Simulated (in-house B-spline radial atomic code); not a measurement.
Whole-atom quantities along the 67-electron series, configuration 1s2 2s2 2p6 3s2 3p6 3d10 4s2 4p6 4d10 4f14 5s2 5p1/2(2) 5p3/2(3). Breit and QED terms are first order and not part of the total energy; the density at the nucleus is averaged over the nuclear charge. Computed with a radial B-spline atomic code at the basis-set limit: Dirac-Hartree-Fock, jj configuration that fills j = l - 1/2 first, finite nuclei.

| ion | Z | E/Z² (Eh) | Σ<r²> (bohr²) | n(0)/Z³ (bohr⁻³) | Lamb diamagnetic shielding (ppm) | repulsion over attraction | Breit energy (eV) | self-energy (eV) | vacuum polarisation (eV) |
| --- | --- | --- | --- | --- | --- | --- | --- | --- | --- |
| Re8+ | 75 | -2.9675 | 20.332 | 3.3578 | 9814.35 | 0.14252 | 480.67 | 401.39 | -73.394 |
| Os9+ | 76 | -2.9866 | 18.955 | 3.4872 | 10013.7 | 0.14118 | 503.45 | 422.56 | -78.379 |
| Ir10+ | 77 | -3.0056 | 17.735 | 3.6364 | 10215 | 0.13981 | 527.04 | 444.67 | -83.69 |
| Pt11+ | 78 | -3.0245 | 16.646 | 3.7852 | 10418.3 | 0.13842 | 551.44 | 467.75 | -89.321 |
| Au12+ | 79 | ? | ? | ? | ? | ? | ? | ? | ? |
| Hg13+ | 80 | -3.0622 | 14.782 | 4.1103 | 10831.5 | 0.13563 | 602.78 | 517.04 | -101.66 |
| Tl14+ | 81 | -3.081 | 13.977 | 4.2889 | 11041.6 | 0.13422 | 629.77 | 543.34 | -108.42 |
| Pb15+ | 82 | ? | ? | ? | ? | ? | ? | ? | ? |
| Bi16+ | 83 | ? | ? | ? | ? | ? | ? | ? | ? |
| Po17+ | 84 | -3.1369 | 11.948 | 4.8668 | 11687.1 | 0.12998 | 716.25 | 629.41 | -131.31 |

Question: Fill in the row of Au12+.

Answer: E/Z² (Eh): -3.0434; Σ<r²> (bohr²): 15.667; n(0)/Z³ (bohr⁻³): 3.946; Lamb diamagnetic shielding (ppm): 10623.8; repulsion over attraction: 0.13703; Breit energy (eV): 576.68; self-energy (eV): 491.86; vacuum polarisation (eV): -95.309.

Question: Fill in the row of Pb15+.

Answer: E/Z² (Eh): -3.0997; Σ<r²> (bohr²): 13.242; n(0)/Z³ (bohr⁻³): 4.4727; Lamb diamagnetic shielding (ppm): 11254.1; repulsion over attraction: 0.13281; Breit energy (eV): 657.66; self-energy (eV): 570.8; vacuum polarisation (eV): -115.59.

Question: Fill in the row of Bi16+.

Answer: E/Z² (Eh): -3.1183; Σ<r²> (bohr²): 12.568; n(0)/Z³ (bohr⁻³): 4.6686; Lamb diamagnetic shielding (ppm): 11469.3; repulsion over attraction: 0.13139; Breit energy (eV): 686.48; self-energy (eV): 599.47; vacuum polarisation (eV): -123.22.

Question: With what power of Z does the column «vacuum polarisation (eV)» change over this range?

Answer: A fit of the logarithm of its size against log Z from Z = 75 to 84 has slope 5.13.

Timing: 10 timed runs behind this needed 0.88 to 3.2 s of wall time each (median 1.4 s), on one thread (processor not recorded).
